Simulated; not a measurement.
Species: Ne+. Configuration: [He] 2s2 2p5.

Method: scalar-relativistic Kohn-Sham, OLYP, spin-polarised, spherical densities, finite nucleus; open shells are filled with parallel spins first; Fermi nuclear charge, rms radius 3.0055 fm; computed with a radial shooting solver on a logarithmic mesh with Libxc functionals.

Energy parts (hartree):
part                      energy
total                 -128.29668
kinetic                128.30933
electron-nucleus      -303.58644
Hartree                 58.92909
exchange-correlation   -11.94866

Orbitals (lengths in bohr, moments of r in powers of bohr; r(90%) holds 90 % of the orbital's charge):
| orbital | occ. | eigenvalue (hartree) | <r^4> | r(90%) |
|---|---|---|---|---|
| 1s up | 1 | -31.38116 | 0.002956 | 0.283 |
| 1s down | 1 | -31.35156 | 0.002934 | 0.282 |
| 2s up | 1 | -2.09527 | 1.518 | 1.36 |
| 2s down | 1 | -2.01372 | 1.604 | 1.38 |
| 2p up | 3 | -1.22941 | 2.370 | 1.49 |
| 2p down | 2 | -1.14304 | 2.712 | 1.54 |

The highest occupied level is 2p down at -31.104 eV. Spin moment in Bohr magnetons: 1. The density falls to 0.001 e/bohr^3 at r = 2.64 bohr. Summed over all electrons, <r^2> = 6.898 bohr^2, which gives a Langevin (diamagnetic) susceptibility term of -5.46 x 10^-6 cm^3/mol.

The run behind this took 0.08 s of wall time on one thread (processor not recorded).
